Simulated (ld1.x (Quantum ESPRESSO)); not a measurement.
**Bi (Z = 83): what ld1.x (Quantum ESPRESSO) 7.5 does with a changed input**

Command:

```bash
ld1.x < Bi.in > Bi.out
```

Input:

```
&input
   title='Bi', zed=83., rel=1, dft='PBE', iswitch=3,
   config='[Xe] 4f14 5d10 6s1.75 6p3.25',
   nld=3, rlderiv=3.00, eminld=-4.0, emaxld=5.0, deld=0.02
 /
 &inputp
   pseudotype=3, tm=.true., lloc=-1, rcloc=1.65,
   nlcc=.false.,
   which_augfun='PSQ', rmatch_augfun_nc=.true.,
   file_pseudopw='Bi.UPF', file_wfcaegen='ae.wfc', file_wfcncgen='nc.wfc', file_beta='beta', file_chi='chi', file_wfcusgen='us.wfc'
 /
6
6S  1  0   1.75   0.00  1.50  2.05  0.0
6S  1  0   0.00  -0.70  1.50  2.05  0.0
6P  2  1   3.25   0.00  2.30  2.75  0.0
6P  2  1   0.00   0.15  2.30  2.75  0.0
5D  3  2  10.00   0.00  1.45  1.55  0.0
5D  3  3   0.00  -0.45  1.45  1.55  0.0
 &test
   configts(1)='5d10 6s1.75 6p3.25'
 /
```

This is an input that runs to its end, with one change: angular momentum of 5D typed wrongly. The unchanged file is no sound one. Note: ghost state, extra bound levels that the all-electron valence spectrum of the same l lacks: s at -63.5 eV. A true bound ghost makes a file unfit for plane-wave use.

**Question.** How does the run end?

**Answer.** The program refuses the input: "read_psconfig: ps-label wrong?".

```
Program LD1 v.7.5

 %%%%%%%%%%%%%%%%%%%%%%%%%%%%%%%%%%%%%%%%%%%%%%%%%%%%%%%%%%%%%%%%%%%%%%%%%%%%%%
     Error in routine read_psconfig (6):
     ps-label wrong?
 %%%%%%%%%%%%%%%%%%%%%%%%%%%%%%%%%%%%%%%%%%%%%%%%%%%%%%%%%%%%%%%%%%%%%%%%%%%%%%

     stopping ...
```
